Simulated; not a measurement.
PBE against B3LYP (VWN5) for Mo(O)F3, multiplicity 2. Each level is taken at its own relaxed geometries (where no basis is named, def2-TZVP with def2 ECPs; DFT functionals carry a dispersion term only where D3 is named).

The structure compared is the lowest at B3LYP (VWN5) among those that both levels reach and that pass the checks made (modes over 15 cm⁻¹, clear bonding, no singlet with degenerate open orbitals and, where defined, T1 under 0.022 for singlets or 0.03 for open shells and <S²> within 0.1 of the pure value). Its geometry at B3LYP (VWN5):

```xyz
5

Mo     0.0392     0.1516    -0.0539
O      1.1105     0.5196    -1.2705
F      0.8862    -1.0068     1.1374
F     -1.1524    -1.1319    -0.6954
F     -0.8833     1.4675     0.8824
```
Charge 0, spin multiplicity 2.

```json
[
 {"quantity": "mean F–Mo bond (Å)", "PBE": "1.869", "B3LYP (VWN5)": "1.863", "PBE − B3LYP (VWN5)": "+0.006"},
 {"quantity": "mean O–Mo bond (Å)", "PBE": "1.675", "B3LYP (VWN5)": "1.662", "PBE − B3LYP (VWN5)": "+0.012"},
 {"quantity": "highest mode (cm⁻¹)", "PBE": "1030", "B3LYP (VWN5)": "1068", "PBE − B3LYP (VWN5)": "-38"},
 {"quantity": "harmonic zero-point energy (kcal/mol)", "PBE": "5.50", "B3LYP (VWN5)": "5.65", "PBE − B3LYP (VWN5)": "-0.15"}
]
```

The ab initio and DFT runs are unrestricted. Only some starts were tried; other isomers or loose complexes may lie lower. Modes are matched by rank, not by symmetry. 

B3LYP (VWN5) is itself an approximate functional, so these are differences between two approximations. Differences are taken before rounding.
Like structures have the same bonds, angles within 12° and torsions within 30°; open shells and d-metal species must also agree within 0.045 Å and 12 % in the top mode, and such a diatomic may not be both longer by over 0.015 Å and stiffer by over 3 % at one level, to screen out the grossest mismatches of electronic state.
Spin–orbit coupling is left out, which matters for heavy atoms. The multiplicity was held at 2; other spin states were not compared, and one may lie lower.
Bonds are judged by distance (1.2 times the sum of covalent radii, 1.32 for bridging hydrogen, 1.5 where pieces are held stiffly; atoms across a flat four-ring of two O, N, S or halogen bridges, and doubly bridged s-block atoms, are not joined).
